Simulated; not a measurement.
All-electron atom: Pt3+ in [Kr] 4d10 4f14 5s1.75 5p6 5d7.25 (fractional occupations, a model configuration). All-electron calculation, scalar-relativistic Kohn-Sham, exchange-only LDA, spin-unpolarised, spherical densities, point nucleus. Program: a radial shooting solver on a logarithmic mesh with Libxc functionals.

Normalised radial functions P(r) = r R(r), r in bohr:

| r | 4d | 5s |
|---|---|---|
| 0.003388 | 0.0006 | 0.1731 |
| 0.005345 | 0.0022 | 0.2056 |
| 0.008434 | 0.0073 | 0.2090 |
| 0.01331 | 0.0238 | 0.1457 |
| 0.02099 | 0.0731 | -0.0178 |
| 0.03312 | 0.2025 | -0.2423 |
| 0.05226 | 0.4755 | -0.3179 |
| 0.0818 | 0.8406 | 0.0104 |
| 0.1291 | 0.8967 | 0.4597 |
| 0.2036 | 0.0049 | 0.0637 |
| 0.3213 | -1.3456 | -0.6819 |
| 0.5069 | -1.4945 | 0.1142 |
| 0.7997 | -0.6080 | 1.2054 |
| 1.262 | -0.0843 | 0.7926 |
| 1.975 | -0.0030 | 0.1579 |
| 3.116 | 0.0000 | 0.0072 |
| 4.916 | 0.0000 | 0.0000 |
| 7.756 | 0.0000 | 0.0000 |

4d: eigenvalue -341.55 eV, 1 radial node at r = 0.204 bohr, <r> = 0.468 bohr, 90 % of the charge inside 0.700 bohr. 5s: eigenvalue -136.44 eV, 4 radial nodes at r = 0.0202, 0.0811, 0.210, 0.489 bohr, <r> = 0.947 bohr, 90 % of the charge inside 1.35 bohr.

Timing: the run behind this took 0.22 s (wall time) on one thread (processor not recorded).
